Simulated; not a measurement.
A set of 12 reactions (ligand exchange), with CCSD(T)/CBS values in kJ/mol:

| reaction | ΔE |
| --- | --- |
| `N=C(Br)[SiH2]O` + `O[Si](F)(Cl)Cl` → `O[SiH2]O[Si](F)(Cl)Cl` + `N=CBr` | -120.2 |
| `[SiH3][Se][GaH2]` + `C[SeH]` → `C[Se][Se][SiH3]` + `[GaH3]` | 108.6 |
| `C[CH2][Ge][SH]` + H₂S → `[SH][Ge][SH]` + `CC` | -118.3 |
| `C[O][W](=[S])(=[S])[Cl]` + H–F → `[F][W](=[S])(=[S])[Cl]` + CH₃OH | 11.1 |
| `CB[SiH](C)N` + H–F → `C[SiH](N)BF` + CH₄ | -132.2 |
| `B[SiH2]CC` + `N[SiH](F)F` → `BN[SiH](F)F` + `CC[SiH3]` | -159.1 |
| `CB[SiH](C)N` + CH₃OH → `CO[SiH](C)N` + `BC` | -136.6 |
| `C[O][Ge]([Cl])([Cl])[Cl]` + HI → `[Cl][Ge]([Cl])([Cl])[I]` + CH₃OH | -34.7 |
| `FCB[O][GaH2]` + H–F → `FBCF` + `[OH][GaH2]` | 49.9 |
| `FC[SiH2][GaH2]` + CH₃SH → `CS[SiH2]CF` + `[GaH3]` | -37.4 |
| `[CH3][AlH][SiH2][GaH2]` + `N=C=N` → `N=C=N[SiH2][GaH2]` + `[CH3][AlH2]` | -43.4 |
| `C[SiH2]O[SiH2]O` + HCl → `C[SiH2]O[SiH2]Cl` + H₂O | -2.3 |

Program: an electronic-structure code. Geometries: PBE0-D4/def2-TZVP. ΔE: electronic, gas phase. CBS: MP2 limit from def2 TZ/QZ plus the TZ coupled-cluster correction, frozen cores. This one scheme is used for every species. Functionals use def2-TZVPP. B3LYP here is the variant with VWN-RPA as its local correlation; programs differ in this. Elements past krypton have def2 core potentials. For Br, Ga, Ge, I, Se, W outer-core shells are correlated without core-valence functions, which leaves a few kJ/mol of doubt a bond. Scalar relativity is left out up to krypton. Each species was taken in one conformer, which may not be the lowest. Close contacts that the SMILES don't draw, and that count in the energies: Ga···F 2.18 Å in `FCB[O][GaH2]`.

Problem. Give the mean, mean absolute and largest difference (level minus CCSD(T)/CBS, kJ/mol) for: PBE-D4, PBE0-D4, B3LYP-D4, ωB97M-V, r2SCAN, PBE0, MP2/def2-TZVPP, CCSD/def2-TZVPP, HF/def2-QZVPP, MP2/def2-QZVPP, SCS-MP2/def2-QZVPP, HF/CBS(def2), MP2/CBS(def2), CCSD/CBS(def2). (An estimate is asked.)

Solution. The program gave:
```json
{"level": "PBE-D4", "mean": "1.1", "mean absolute": "10.0", "largest": "21.0"}
{"level": "PBE0-D4", "mean": "0.0", "mean absolute": "6.3", "largest": "13.1"}
{"level": "B3LYP-D4", "mean": "-4.8", "mean absolute": "5.3", "largest": "-10.7"}
{"level": "ωB97M-V", "mean": "-3.8", "mean absolute": "4.7", "largest": "-11.9"}
{"level": "r2SCAN", "mean": "-2.1", "mean absolute": "5.4", "largest": "-13.6"}
{"level": "PBE0", "mean": "-0.9", "mean absolute": "7.7", "largest": "-13.8"}
{"level": "MP2/def2-TZVPP", "mean": "-1.6", "mean absolute": "4.8", "largest": "-10.5"}
{"level": "CCSD/def2-TZVPP", "mean": "0.4", "mean absolute": "4.0", "largest": "11.6"}
{"level": "HF/def2-QZVPP", "mean": "-12.2", "mean absolute": "15.9", "largest": "-29.1"}
{"level": "MP2/def2-QZVPP", "mean": "-2.8", "mean absolute": "4.6", "largest": "-12.1"}
{"level": "SCS-MP2/def2-QZVPP", "mean": "-4.5", "mean absolute": "5.2", "largest": "-15.8"}
{"level": "HF/CBS(def2)", "mean": "-12.3", "mean absolute": "16.0", "largest": "-29.4"}
{"level": "MP2/CBS(def2)", "mean": "-3.2", "mean absolute": "5.2", "largest": "-12.3"}
{"level": "CCSD/CBS(def2)", "mean": "-1.2", "mean absolute": "2.0", "largest": "-4.8"}
```

The largest T1 diagnostic in the set is 0.022, for `[F][W](=[S])(=[S])[Cl]` (customary mark 0.02).

CCSD(T)/CBS is a level of theory with its own doubt, and the functionals carry their triple-zeta basis error, so these figures describe this set and don't rank the functionals.

Wall-clock times of runs on species here (2 to 15 atoms): PBE-D4/def2-TZVPP single point (42 runs), 0.2 to 5.5 s each on 2 to 4 threads, plus one NVIDIA H100 GPU for one of the runs; B3LYP-D4/def2-TZVPP single point (42 runs), 0.25 to 12 s each on 2 to 4 threads, plus one NVIDIA H100 GPU for one of the runs; wB97M-V/def2-TZVPP single point (42 runs), 0.55 to 25 s each on 2 to 4 threads, plus one NVIDIA H100 GPU for one of the runs; CCSD(T)/def2-QZVPP single point (16 runs), 0.75 s to 6.2 min each on 2 to 4 threads, plus one NVIDIA H100 GPU for 4 of the runs; MP2/def2-QZVPP single point (26 runs), 4.6 to 46 s each on 2 to 4 threads, plus one NVIDIA H100 GPU for 2 of the runs; PBE0-D4/def2-TZVP vibrational analysis (38 runs), 0.8 s to 5.6 min each on 2 to 4 threads, plus one NVIDIA H100 GPU for one of the runs. They ran on various AMD EPYC, Arm Neoverse and Intel Xeon processors (where recorded). Some hosts and some GPUs were shared, and the program was a development build.
